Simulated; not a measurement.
Isolated molecules relaxed with PBE0-D4/def2-TZVP; ΔE leaves out vibrations. CBS: MP2 limit from def2 TZ/QZ plus the TZ coupled-cluster correction, frozen cores. This one scheme is used for every species. Functionals use def2-TZVPP. B3LYP here is the variant with VWN-RPA as its local correlation; programs differ in this. For Ge outer-core shells are correlated without core-valence functions, which leaves a few kJ/mol of doubt a bond. Scalar relativity is left out up to krypton. Each species was taken in one conformer, which may not be the lowest.

Consider the ligand exchange at a Ge–C bond: `OC#[C][GeH3]` + `CC#CO` → `CC#C[O][GeH3]` + `C#CO`.

| level | ΔE (kJ/mol) | difference from CCSD(T)/CBS |
| --- | --- | --- |
| PBE-D4 | -11.2 | 2.0 |
| PBE0-D4 | -9.7 | 3.5 |
| B3LYP-D4 | -19.7 | -6.5 |
| ωB97X-V | -15.9 | -2.7 |
| ωB97M-V | -14.6 | -1.4 |
| B2PLYP | -16.9 | -3.7 |
| B3LYP | -17.4 | -4.2 |
| MP2/def2-TZVPP | -12.7 | 0.5 |
| SCS-MP2/def2-TZVPP | -15.2 | -2.0 |
| CCSD/def2-TZVPP | -12.7 | 0.5 |
| CCSD(T)/def2-TZVPP | -12.2 | 1.0 |
| HF/def2-QZVPP | -21.8 | -8.6 |
| MP2/def2-QZVPP | -13.8 | -0.6 |
| SCS-MP2/def2-QZVPP | -16.2 | -3.0 |
| HF/CBS(def2) | -22.1 | -8.9 |
| MP2/CBS(def2) | -13.6 | -0.4 |
| CCSD(T)/CBS | -13.2 | 0 |

Largest T1 diagnostic among the species: 0.013.

In def2-TZVPP, CCSD(T) changes the Hartree–Fock value by +8.0 kJ/mol (the triples alone add +0.4 kJ/mol) and MP2 changes it by +7.6 kJ/mol.

CCSD(T)/CBS has its own doubt, a few kJ/mol and more with outer-core shells, so smaller differences from it don't rank the levels.

Wall times of runs on species here (5 to 11 atoms): PBE-D4/def2-TZVPP single point (4 runs), 0.5 to 2.6 s each; B97M-V/def2-TZVPP single point (3 runs), 1.4 to 9.5 s each; MP2/def2-QZVPP single point (3 runs), 11 to 28 s each; CCSD(T)/def2-TZVPP single point (4 runs), 2.7 s to 4.4 min each. They ran on 2 to 4 threads of various Arm Neoverse and Intel Xeon processors. The hosts were shared, so the times are rough. The program was a development build.
